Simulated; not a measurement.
Reactions of `C[Si]1(N)CO1`.

Program: an electronic-structure code. Geometries: PBE0-D4/def2-TZVP. ΔE: electronic, gas phase. CCSD(T)/CBS adds triple-zeta CCSD(T) − MP2 to the extrapolated MP2 energy (def2 sets, frozen cores). This one scheme is used for every species. def2 core potentials past Kr. For Br, I outer-core shells are correlated without core-valence functions, which leaves a few kJ/mol of doubt a bond. Scalar relativity is left out up to krypton. Each species was taken in one conformer, which may not be the lowest.

```tsv
reaction	CCSD(T)/CBS(def2) (eV)
`C[Si]1(N)CO1` + H₂O → `N[Si]1(O)CO1` + CH₄	?
`C[Si]1(N)CO1` → `CN1C[SiH]1O`	0.76
`C[Si]1(N)CO1` + `F[Si](F)(Cl)I` → `N[Si]1(I)CO1` + `C[Si](F)(F)Cl`	?
`C[Si]1(N)CO1` + CH₄ → `C[Si]1(C)CO1` + NH₃	0.71
`C[Si]1(N)CO1` + HCl → `C[Si]1(Cl)CO1` + NH₃	-0.38
`C[Si]1(N)CO1` + HBr → `C[Si]1(Br)CO1` + NH₃	?
`C[Si]1(N)CO1` + HI → `N[Si]1(I)CO1` + CH₄	-0.93
`C[Si]1(N)CO1` → `C=NCO[SiH3]`	1.38
`C[Si]1(N)CO1` → `CN([SiH3])C=O`	0.77
`C[Si]1(N)CO1` + H₂ → `C[SiH]1CO1` + NH₃	0.53
```

(1) Fill in the missing values. (Best estimate.)

Largest T1 diagnostic: 0.015, for `CN([SiH3])C=O`.

## Answers

(1) The program gave: `C[Si]1(N)CO1` + H₂O → `N[Si]1(O)CO1` + CH₄: -1.12 eV; `C[Si]1(N)CO1` + `F[Si](F)(Cl)I` → `N[Si]1(I)CO1` + `C[Si](F)(F)Cl`: -0.30 eV; `C[Si]1(N)CO1` + HBr → `C[Si]1(Br)CO1` + NH₃: -0.37 eV.

Wall-clock times of runs on species here (2 to 13 atoms): PBE0-D4/def2-TZVP relaxation (19 runs), 0.15 to 59 s each; PBE0-D4/def2-TZVP vibrational analysis (17 runs), 0.15 s to 5.2 min each. They ran on 2 to 4 threads of various AMD EPYC, Arm Neoverse and Intel Xeon processors (where recorded). Some hosts were shared, so the times are rough. The program was a development build.
